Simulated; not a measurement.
Program: an electronic-structure code.

Input file:

```yaml
crystal:
  periodic: [false, false, false]
  atoms:
    - { symbol: C, position_ang: [-0.981132, 0.723499, 0.957414] }
    - { symbol: C, position_ang: [0.204004, -0.098454, 0.502026] }
    - { symbol: "N", position_ang: [1.21368, 0.582328, -0.337569] }
    - { symbol: B, position_ang: [0.589308, -0.464542, -0.950396] }
    - { symbol: S, position_ang: [0.59907, -1.47105, -2.442997] }
    - { symbol: H, position_ang: [-0.71433, 1.378802, 1.792371] }
    - { symbol: H, position_ang: [-1.359235, 1.348333, 0.146809] }
    - { symbol: H, position_ang: [-1.791277, 0.070681, 1.293291] }
    - { symbol: H, position_ang: [0.605684, -0.74784, 1.282697] }
    - { symbol: H, position_ang: [2.134371, 0.882266, -0.096334] }
    - { symbol: H, position_ang: [-0.434943, -2.261222, -2.126812] }
magnetization:
  spin_polarized: true
basis:
  gaussian: { orbitals: cc-pVDZ }
hamiltonian:
  xc: hf
neb:
  order_check: false
  images: 7
  f_tol: 0.05
  max_iterations: 8
  final_atoms:
    - { symbol: C, position_ang: [-1.11018956, 0.69379501, 1.10607507] }
    - { symbol: C, position_ang: [-0.22362638, 0.02373699, 0.12952323] }
    - { symbol: "N", position_ang: [1.24278818, 0.38387609, -0.11318047] }
    - { symbol: B, position_ang: [0.38531194, -0.73384354, -0.83173059] }
    - { symbol: S, position_ang: [0.83097748, -1.9222774, -2.14012514] }
    - { symbol: H, position_ang: [-0.74473484, 0.60315033, 2.13484812] }
    - { symbol: H, position_ang: [-1.23900316, 1.76039365, 0.8918978] }
    - { symbol: H, position_ang: [-2.09570505, 0.22831915, 1.06459337] }
    - { symbol: H, position_ang: [1.46488789, 1.25275673, -0.57202938] }
    - { symbol: H, position_ang: [1.92797772, 0.15278392, 0.58819804] }
    - { symbol: H, position_ang: [-0.37348422, -2.49988993, -2.23757004] }
  initial_path: idpp
  optimiser: cg
```

Run as:

```bash
$ dft run input.yaml --threads 2 --pin off --max-ram 3072MiB --backend cpu --events-out ev --progress --plain --runs-dir out
```

What happens when this is run?

The program refused the input.

```
Error: YAML parse error: error: line 39 column 14: unknown variant `cg`, expected one of quadratic_models, fire, lbfgs
  --> <input>:39:14
   |
37 |     - { symbol: H, position_ang: [-0.37348422, -2.49988993, -2.23757004] }
38 |   initial_path: idpp
39 |   optimiser: cg
   |              ^ unknown variant `cg`, expected one of quadratic_models, fire, lbfgs
```

Time and hardware: the run behind this (11 atoms in its input) lasted 0.05 s of wall time on 2 threads of AMD EPYC 7R43 (Zen 3). The host was shared, so the time is rough. The program was a development build.
